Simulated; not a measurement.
Results at the PBE0-D4/def2-TZVP geometry: LUMO energy (PBE0/def2-TZVPP) -3.33 eV; LUMO energy (PBE/def2-TZVPP) -4.21 eV; HOMO energy (B3LYP/def2-TZVPP) -10.88 eV.

**Question.** Which molecule gave them?
A. `C[SiH](N)O[SiH3]`
B. `N#C[Si](F)(C#N)C#N`
C. `CC[Si](F)(F)Cl`
D. `C=C[Si](F)(F)Cl`

**Answer.** B. The others give `C[SiH](N)O[SiH3]`: 0.37, -0.46, -7.40; `C=C[Si](F)(F)Cl`: -1.20, -2.19, -8.51; `CC[Si](F)(F)Cl`: 0.77, -0.08, -9.01.

B3LYP here is the variant with VWN-RPA as its local correlation; programs differ in this.

Wall-clock times of runs on species here: PBE0-D4/def2-TZVP vibrational analysis (3 runs), 2.5 to 3.8 min each. They ran on 4 threads of Arm Neoverse V1 or Arm Neoverse V2 (where recorded). Some shared hosts; development build.
